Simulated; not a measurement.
The numbers below are computed, except where a source is named.
Q: The mean radii <r> (bohr) of the occupied orbitals of an atom or ion are listed with their occupations. Code: a radial shooting solver on a logarithmic mesh with Libxc functionals. Model: scalar-relativistic Kohn-Sham, exchange-only LDA, spin-polarised, spherical densities, point nucleus.

orbital  occ.      <r>
1s up       1  0.01479
1s down     1  0.01479
2s up       1  0.06197
2s down     1  0.06193
2p up       3  0.05690
2p down     3  0.05686
3s up       1   0.1547
3s down     1   0.1549
3p up       3   0.1559
3p down     3   0.1562
3d up       5   0.1397
3d down     1   0.1399

Name the element and its charge. Open shells, if any, are filled with parallel spins first.

A: Z = 87, francium, charge +63: Fr63+ in [Ar] 3d6. The 1s radius gives Z: for a bare nucleus <r> = (2 gamma + 1)/(2Z) with gamma = sqrt(1 - (Z/c)^2), 0.01463 bohr for Z = 87, and screening makes it slightly larger (0.01479 here). The occupations add up to 24, and the charge is Z minus that.

Run time: the run behind this took 0.14 s (wall time) on one thread (processor not recorded).
